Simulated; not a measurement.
`FB(F)OC(F)(F)F` + CH₃OH → `COB(F)F` + `OC(F)(F)F` at 500 K and 1 bar (ligand exchange at a B–O bond).

Isolated molecules relaxed with PBE0-D4/def2-TZVP; ΔE leaves out vibrations. CBS: MP2 limit from def2 TZ/QZ plus the TZ coupled-cluster correction, frozen cores. This one scheme is used for every species. One conformer a species, not always the lowest.

| species | CCSD(T)/CBS energy (Eh) | H − E (kJ/mol) | S (J/(mol·K)) |
| --- | --- | --- | --- |
| `FB(F)OC(F)(F)F` | -637.16286 | 123.9 | 419.4 |
| CH₃OH | -115.61712 | 157.0 | 265.4 |
| `COB(F)F` | -339.57759 | 174.5 | 363.5 |
| `OC(F)(F)F` | -413.21409 | 107.2 | 331.6 |

H − E and S are ideal-gas, rigid-rotor, harmonic terms from PBE0-D4/def2-TZVP, for one conformer and one mirror image of each species. 1 Eh = 2625.50 kJ/mol, R = 8.31446 J/(mol·K).

**Question.** By hand: ΔE, ΔH, ΔS and ΔG.

**Answer.** ΔE = (-339.57759) + (-413.21409) − (-637.16286) − (-115.61712) = -0.01170 Eh = -30.7 kJ/mol. Δ(H − E) = 174.5 + 107.2 − 123.9 − 157.0 = 0.8, so ΔH = -29.9 kJ/mol. ΔS = 363.5 + 331.6 − 419.4 − 265.4 = 10.3 J/(mol·K). ΔG = -29.9 − 500 × (10.3)/1000 = -35.0 kJ/mol.

**Question.** By hand: the equilibrium constant, and the temperature at which ΔG would vanish if ΔH and ΔS stayed fixed.

**Answer.** log₁₀ K = −ΔG/(RT ln 10) = 3.7. ΔH and −TΔS have one sign here, so there is no such temperature.

The number of gas molecules stays the same, so ΔS is small and ΔH decides. A doubt of 5 kJ/mol in ΔE shifts log₁₀ K by 0.5 here. Other conformers and mirror images would add mixing entropy, several J/(mol·K) or more a flexible species. Modes under 60 cm⁻¹, often nearly free rotors, make the harmonic entropy too high. These are equilibria of isolated gas molecules and say nothing of rates. Largest T1 diagnostic: 0.012 (customary marks: 0.02 for closed shells, 0.045 for open ones).

ΔS is within the doubt of such terms, so its sign, and with it that verdict, could turn.

Wall-clock times of runs on species here (6 to 8 atoms): PBE0-D4/def2-TZVP relaxation (4 runs), 6 to 45 s each; PBE0-D4/def2-TZVP vibrational analysis (4 runs), 29 s to 2.7 min each. They ran on 2 to 4 threads of Arm Neoverse V2 (where recorded). Some hosts were shared, and the program was a development build.
